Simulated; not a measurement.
The nobelium ion No4+, configuration [Rn] 5f10 7s2 (not the ground configuration). All-electron calculation, Dirac Kohn-Sham, HCTH/407, spin-unpolarised, spherical densities, point nucleus; open shells are shared between the two j in proportion to 2j + 1. Program: a radial shooting solver on a logarithmic mesh with Libxc functionals.

Unscreened Slater integrals over Kohn-Sham orbitals (cm^-1). Large and small components are both included.

integral          value
F0(7s1/2,7s1/2)   78535
F0(7s1/2,5f7/2)   98617
G3(7s1/2,5f7/2)  5973.0
F0(7s1/2,5f5/2)   98846
G3(7s1/2,5f5/2)  5790.7
F0(7s1/2,6p3/2)   92790
G1(7s1/2,6p3/2)   13373
F0(5f7/2,5f7/2)  212390
F2(5f7/2,5f7/2)  107490
F4(5f7/2,5f7/2)   71048
F6(5f7/2,5f7/2)   52511
F0(5f7/2,5f5/2)  214730
F2(5f7/2,5f5/2)  108640
F4(5f7/2,5f5/2)   71822
G2(5f7/2,5f5/2)  108420
G4(5f7/2,5f5/2)   71704
G6(5f7/2,5f5/2)   53008
F0(5f7/2,6p3/2)  156920
F2(5f7/2,6p3/2)   65492
G2(5f7/2,6p3/2)   35243
G4(5f7/2,6p3/2)   27432
F0(5f5/2,5f5/2)  217150
F2(5f5/2,5f5/2)  109910
F4(5f5/2,5f5/2)   72700
F0(5f5/2,6p3/2)  157710
F2(5f5/2,6p3/2)   64675
G2(5f5/2,6p3/2)   33486
G4(5f5/2,6p3/2)   26279
F0(6p3/2,6p3/2)  135430
F2(6p3/2,6p3/2)   74625

Time and hardware: the run behind this took 0.3 s of wall time on one thread (processor not recorded).
